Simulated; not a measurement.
**Nudged elastic band run: H6O4Sn**

Input:

```yaml
crystal:
  periodic: [false, false, false]
  atoms:
    - { symbol: Sn, position_ang: [-0.201706, 0.014418, 0.364005] }
    - { symbol: H, position_ang: [-0.552326, -0.263822, 2.031991] }
    - { symbol: O, position_ang: [1.765455, -0.235272, -0.119141] }
    - { symbol: H, position_ang: [1.826235, -0.79306, -0.918799] }
    - { symbol: O, position_ang: [-1.077277, 1.524444, -0.611122] }
    - { symbol: H, position_ang: [-1.644177, 1.084901, -1.27906] }
    - { symbol: O, position_ang: [-0.975484, -1.491532, -0.754711] }
    - { symbol: H, position_ang: [-1.215867, -2.243706, -0.180697] }
    - { symbol: O, position_ang: [1.248932, 1.854301, 1.224385] }
    - { symbol: H, position_ang: [1.920236, 1.398121, 0.648379] }
    - { symbol: H, position_ang: [1.54918, 1.650507, 2.131368] }
basis:
  gaussian: { orbitals: def2-SVP }
hamiltonian:
  xc: pbe
neb:
  order_check: false
  images: 7
  f_tol: 0.03
  max_iterations: 60
  final_atoms:
    - { symbol: Sn, position_ang: [0.36103981, 0.25764789, -0.45372124] }
    - { symbol: H, position_ang: [-0.4713155, -0.11762474, 3.45301352] }
    - { symbol: O, position_ang: [1.51387225, -0.25643286, -2.00053245] }
    - { symbol: H, position_ang: [1.8330263, -1.1694845, -1.85139024] }
    - { symbol: O, position_ang: [-0.89046421, 1.67112366, -1.10413083] }
    - { symbol: H, position_ang: [-1.12820202, 1.47959891, -2.03341762] }
    - { symbol: O, position_ang: [-0.44307269, -1.43687943, 0.23166962] }
    - { symbol: H, position_ang: [-0.62087638, -1.30930584, 1.18646586] }
    - { symbol: O, position_ang: [1.28785819, 1.09233529, 1.11529806] }
    - { symbol: H, position_ang: [1.19848729, 2.06477762, 1.04572452] }
    - { symbol: H, position_ang: [0.00284795, 0.223544, 2.94761878] }
  initial_path:
    images:
      - { positions_ang: [[-0.201706, 0.014418, 0.364005], [-0.552326, -0.263822, 2.031991], [1.765455, -0.235272, -0.119141], [1.826235, -0.79306, -0.918799], [-1.077277, 1.524444, -0.611122], [-1.644177, 1.084901, -1.27906], [-0.975484, -1.491532, -0.754711], [-1.215867, -2.243706, -0.180697], [1.248932, 1.854301, 1.224385], [1.920236, 1.398121, 0.648379], [1.54918, 1.650507, 2.131368]] }
      - { positions_ang: [[-0.15061613, 0.00994318, 0.27318066], [-0.42216361, -0.18811484, 2.04649167], [1.78944143, -0.18286651, -0.24466144], [1.9133428, -0.84015392, -0.86741881], [-1.03332087, 1.54001956, -0.63319404], [-1.69729424, 1.1526976, -1.19251765], [-0.9610942, -1.52148791, -0.72469423], [-1.25878584, -2.1975202, -0.10067122], [1.23301827, 1.83880268, 1.09240475], [1.92797261, 1.42019097, 0.80614989], [1.30270078, 1.46778937, 2.08152841]] }
      - { positions_ang: [[-0.09952627, 0.00546837, 0.18235632], [-0.29200122, -0.11240767, 2.06099235], [1.81342785, -0.13046102, -0.37018187], [2.00045061, -0.88724783, -0.81603863], [-0.98936473, 1.55559511, -0.65526607], [-1.75041148, 1.2204942, -1.1059753], [-0.9467044, -1.55144381, -0.69467745], [-1.30170467, -2.15133439, -0.02064543], [1.21710455, 1.82330436, 0.96042449], [1.93570921, 1.44226095, 0.96392078], [1.05622155, 1.28507174, 2.03168882]] }
      - { positions_ang: [[-0.0484364, 0.00099355, 0.09153198], [-0.16183883, -0.03670051, 2.07549302], [1.83741428, -0.07805553, -0.49570231], [2.08755841, -0.93434175, -0.76465844], [-0.9454086, 1.57117067, -0.67733811], [-1.80352872, 1.2882908, -1.01943296], [-0.9323146, -1.58139972, -0.66466068], [-1.34462351, -2.10514859, 0.05938035], [1.20119082, 1.80780604, 0.82844424], [1.94344582, 1.46433092, 1.12169167], [0.80974233, 1.10235411, 1.98184922]] }
      - { positions_ang: [[0.00265346, -0.00348126, 0.00070764], [-0.03167644, 0.03900665, 2.0899937], [1.86140071, -0.02565003, -0.62122274], [2.17466621, -0.98143566, -0.71327825], [-0.90145246, 1.58674622, -0.69941014], [-1.85664596, 1.3560874, -0.93289061], [-0.9179248, -1.61135563, -0.63464391], [-1.38754234, -2.05896278, 0.13940614], [1.18527709, 1.79230772, 0.69646398], [1.95118242, 1.48640089, 1.27946256], [0.56326311, 0.91963648, 1.93200963]] }
      - { positions_ang: [[0.09225005, 0.06180103, -0.11289958], [-0.14158621, -0.0001512, 2.43074865], [1.77451859, -0.08334574, -0.96605017], [2.08925624, -1.02844787, -0.99780625], [-0.8987054, 1.60784058, -0.80059031], [-1.67453497, 1.38696527, -1.20802236], [-0.79921177, -1.56773658, -0.41806553], [-1.19587585, -1.87154855, 0.40117107], [1.21092237, 1.61731461, 0.8011725], [1.76300864, 1.63099508, 1.22102805], [0.42315932, 0.74561336, 2.18591192]] }
      - { positions_ang: [[0.18184664, 0.12708332, -0.2265068], [-0.25149597, -0.03930904, 2.77150361], [1.68763648, -0.14104145, -1.31087759], [2.00384626, -1.07546008, -1.28233424], [-0.89595834, 1.62893494, -0.90177048], [-1.49242399, 1.41784315, -1.48315412], [-0.68049874, -1.52411753, -0.20148714], [-1.00420936, -1.68413431, 0.662936], [1.23656764, 1.44232151, 0.90588102], [1.57483486, 1.77558926, 1.16259354], [0.28305553, 0.57159024, 2.43981421]] }
      - { positions_ang: [[0.27144322, 0.1923656, -0.34011402], [-0.36140573, -0.07846689, 3.11225856], [1.60075436, -0.19873715, -1.65570502], [1.91843628, -1.12247229, -1.56686224], [-0.89321127, 1.6500293, -1.00295065], [-1.310313, 1.44872103, -1.75828587], [-0.56178572, -1.48049848, 0.01509124], [-0.81254287, -1.49672008, 0.92470093], [1.26221292, 1.2673284, 1.01058954], [1.38666108, 1.92018344, 1.10415903], [0.14295174, 0.39756712, 2.6937165]] }
      - { positions_ang: [[0.36103981, 0.25764789, -0.45372124], [-0.4713155, -0.11762474, 3.45301352], [1.51387225, -0.25643286, -2.00053245], [1.8330263, -1.1694845, -1.85139024], [-0.89046421, 1.67112366, -1.10413083], [-1.12820202, 1.47959891, -2.03341762], [-0.44307269, -1.43687943, 0.23166962], [-0.62087638, -1.30930584, 1.18646586], [1.28785819, 1.09233529, 1.11529806], [1.19848729, 2.06477762, 1.04572452], [0.00284795, 0.223544, 2.94761878]] }
```

Command:

```bash
$ dft run input.yaml --threads 2 --pin off --max-ram 3072MiB --backend cpu --events-out ev --progress --plain --runs-dir out
```

Output, in part (warnings, iteration lines, the closing report on the highest movable image, with atoms numbered from 0):

```
NEB end point (image 0): max|allowed force component| = 2.166e-2 eV/Å (the criterion of neb.relax_end_points is 1.000e-2)
NEB end point (image 8): max|allowed force component| = 1.222e-2 eV/Å (the criterion of neb.relax_end_points is 1.000e-2)
NEB iter   1: max|band force component| = 8.261e1 eV/Å  barrier→ = 18.7401 eV  barrier← = 18.2290 eV  Δτ_max = 0.2000 Å  (253 SCF iters)
NEB iter   2: max|band force component| = 1.346e1 eV/Å  barrier→ = 3.4880 eV  barrier← = 2.9769 eV  Δτ_max = 0.2000 Å  (245 SCF iters)
NEB iter   3: max|band force component| = 8.651e0 eV/Å  barrier→ = 2.2628 eV  barrier← = 1.7517 eV  Δτ_max = 0.2000 Å  (236 SCF iters)
NEB iter   4: max|band force component| = 4.183e0 eV/Å  barrier→ = 1.3921 eV  barrier← = 0.8810 eV  Δτ_max = 0.2000 Å  (240 SCF iters)
NEB iter   5: max|band force component| = 1.865e0 eV/Å  barrier→ = 1.5418 eV  barrier← = 1.0307 eV  Δτ_max = 0.1992 Å  (210 SCF iters)
NEB iter   6: max|band force component| = 1.092e0 eV/Å  barrier→ = 1.4720 eV  barrier← = 0.9609 eV  Δτ_max = 0.1995 Å  (213 SCF iters)
NEB iter   7: max|band force component| = 1.425e0 eV/Å  barrier→ = 1.2955 eV  barrier← = 0.7844 eV  Δτ_max = 0.1016 Å  (224 SCF iters)
NEB iter   8: max|band force component| = 1.275e0 eV/Å  barrier→ = 1.3029 eV  barrier← = 0.7918 eV  Δτ_max = 0.0975 Å  (209 SCF iters)
NEB iter   9: max|band force component| = 1.095e0 eV/Å  barrier→ = 1.2613 eV  barrier← = 0.7502 eV  Δτ_max = 0.1001 Å  (208 SCF iters)
NEB iter  10: max|band force component| = 7.852e-1 eV/Å  barrier→ = 1.2292 eV  barrier← = 0.7181 eV  Δτ_max = 0.1001 Å  (207 SCF iters)
NEB iter  11: max|band force component| = 8.327e-1 eV/Å  barrier→ = 1.1933 eV  barrier← = 0.6822 eV  CI = image 3  Δτ_max = 0.2000 Å  (202 SCF iters)
NEB iter  12: max|band force component| = 1.087e0 eV/Å  barrier→ = 1.2885 eV  barrier← = 0.7774 eV  CI = image 3  Δτ_max = 0.0991 Å  (205 SCF iters)
NEB iter  13: max|band force component| = 1.009e0 eV/Å  barrier→ = 1.3027 eV  barrier← = 0.7917 eV  CI = image 3  Δτ_max = 0.1999 Å  (206 SCF iters)
NEB iter  14: max|band force component| = 7.503e-1 eV/Å  barrier→ = 1.4270 eV  barrier← = 0.9159 eV  CI = image 3  Δτ_max = 0.1986 Å  (217 SCF iters)
NEB iter  15: max|band force component| = 4.837e-1 eV/Å  barrier→ = 1.4924 eV  barrier← = 0.9813 eV  CI = image 3  Δτ_max = 0.0717 Å  (210 SCF iters)
NEB iter  16: max|band force component| = 2.067e-1 eV/Å  barrier→ = 1.4714 eV  barrier← = 0.9604 eV  CI = image 3  Δτ_max = 0.0470 Å  (207 SCF iters)
NEB iter  17: max|band force component| = 1.066e-1 eV/Å  barrier→ = 1.4672 eV  barrier← = 0.9561 eV  CI = image 3  Δτ_max = 0.0302 Å  (208 SCF iters)
NEB iter  18: max|band force component| = 6.774e-2 eV/Å  barrier→ = 1.4659 eV  barrier← = 0.9548 eV  CI = image 3  Δτ_max = 0.0357 Å  (208 SCF iters)
NEB iter  19: max|band force component| = 2.899e-2 eV/Å  barrier→ = 1.4651 eV  barrier← = 0.9541 eV  CI = image 3  Δτ_max = 0.0000 Å  (401 SCF iters)
Total energy: -14101.50590759 eV, -518.2207837599 hartree
Atom 0 at     0.156933     0.271122    -0.025314 Å, force     0.013004     0.022697    -0.017654 eV/Å
Atom 1 at    -0.203404    -0.042582     2.070658 Å, force     0.004532     0.025870     0.008196 eV/Å
Atom 2 at     1.933969    -0.114186    -0.865857 Å, force    -0.014168    -0.015131     0.001585 eV/Å
Atom 3 at     1.867197    -0.992722    -1.292999 Å, force     0.008097     0.012700     0.001168 eV/Å
Atom 4 at    -1.017194     1.624009    -0.905461 Å, force     0.001200    -0.018343     0.000176 eV/Å
Atom 5 at    -1.688568     1.126323    -1.416339 Å, force     0.003066     0.005508     0.009009 eV/Å
Atom 6 at    -0.762008    -1.502331    -0.302112 Å, force    -0.006350    -0.006065    -0.004049 eV/Å
Atom 7 at    -1.195590    -1.756155     0.537098 Å, force     0.001243    -0.003052     0.004438 eV/Å
Atom 8 at     1.067900     1.625326     1.354359 Å, force     0.026968     0.000707     0.005880 eV/Å
Atom 9 at     2.047351     1.556474     1.315301 Å, force    -0.016285     0.008004    -0.004094 eV/Å
Atom 10 at     0.436615     0.704022     2.067264 Å, force    -0.021308    -0.032896    -0.004654 eV/Å
Dipole moment:    -0.005995    -0.396622     0.167054 e Å
```

It converged. A vibrational analysis at the climbing image gives one clearly imaginary mode, 1112i cm⁻¹: a first-order saddle point. The orbitals stay closed-shell, which can raise the energy where a bond breaks towards radicals; this wasn't checked here.

Final band (atoms are numbered from 1 in the order of the input):

```
image  path coordinate (Å)  energy (kcal/mol)  Sn1–H2 (Å)  O9–H11 (Å)  H2–H11 (Å)
    0                 0.00                0.0        1.73        0.98        2.84
    1                 0.82                2.6        1.74        0.98        2.31
    2                 1.64               10.4        1.79        0.99        1.71
    3                 2.46               33.8        2.15        1.32        0.98
    4                 3.29               19.5        2.74        1.93        0.78
    5                 4.12               14.2        3.40        2.20        0.77
    6                 4.95               12.6        3.95        2.38        0.77
    7                 5.78               12.5        4.01        2.33        0.77
    8                 6.61               11.8        4.01        2.40        0.77
```

The run took 2 min on 2 threads of AMD EPYC 9R45 (Zen 5) (shared host), peak memory 0.17 GiB.
